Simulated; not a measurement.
`BB1OC1F` + `O=[C](O)[GeH3]` → `BO[C](=O)[GeH3]` + `FC1BO1` at 700 K and 1 bar (cleavage of the B–B bond).

Computed with an electronic-structure code on PBE0-D4/def2-TZVP structures; ΔE is electronic, products minus reactants. CCSD(T)/CBS is the MP2 limit (def2-TZVPP, def2-QZVPP) plus CCSD(T) − MP2 in def2-TZVPP, frozen cores. For Ge outer-core shells are correlated without core-valence functions, which leaves a few kJ/mol of doubt a bond. Scalar relativity is left out up to krypton. One conformer a species, not always the lowest.

```csv
species,CCSD(T)/CBS energy (Eh),H − E (kJ/mol),S (J/(mol·K))
`BB1OC1F`,-264.35927,184.6,396.3
`O=[C](O)[GeH3]`,-2266.90720,186.6,424.6
`BO[C](=O)[GeH3]`,-2292.31995,231.6,475.4
`FC1BO1`,-238.98850,136.2,332.0
```

H − E and S are ideal-gas, rigid-rotor, harmonic terms from PBE0-D4/def2-TZVP, for one conformer and one mirror image of each species. 1 Eh = 2625.50 kJ/mol, R = 8.31446 J/(mol·K).

Task: By hand: ΔE, ΔH, ΔS and ΔG.

Result: ΔE = (-2292.31995) + (-238.98850) − (-264.35927) − (-2266.90720) = -0.04198 Eh = -110.2 kJ/mol. Δ(H − E) = 231.6 + 136.2 − 184.6 − 186.6 = -3.4, so ΔH = -113.6 kJ/mol. ΔS = 475.4 + 332.0 − 396.3 − 424.6 = -13.5 J/(mol·K). ΔG = -113.6 − 700 × (-13.5)/1000 = -104.1 kJ/mol.

Task: By hand: the equilibrium constant, and the temperature at which ΔG would vanish if ΔH and ΔS stayed fixed.

Result: log₁₀ K = −ΔG/(RT ln 10) = 7.8. ΔG = 0 at ΔH/ΔS = 8415 K, far beyond where these terms or the molecules hold.

The number of gas molecules stays the same, so ΔS is small and ΔH decides. A doubt of 5 kJ/mol in ΔE shifts log₁₀ K by 0.4 here. Other conformers and mirror images would add mixing entropy, several J/(mol·K) or more a flexible species. Modes under 60 cm⁻¹, often nearly free rotors, make the harmonic entropy too high. These are equilibria of isolated gas molecules and say nothing of rates. Largest T1 diagnostic: 0.016 (customary marks: 0.02 for closed shells, 0.045 for open ones).

Wall times of runs on species here (6 to 10 atoms): PBE0-D4/def2-TZVPP single point (4 runs), 1.6 to 3.3 s each; MP2/def2-QZVPP single point (4 runs), 9.5 to 27 s each; PBE0-D4/def2-TZVP relaxation (4 runs), 15 s to 2.2 min each; CCSD(T)/def2-TZVPP single point (4 runs), 26 s to 3.9 min each; PBE0-D4/def2-TZVP vibrational analysis (4 runs), 50 s to 2.5 min each. They ran on 2 to 4 threads of Arm Neoverse V1. The hosts were shared, and the program was a development build.
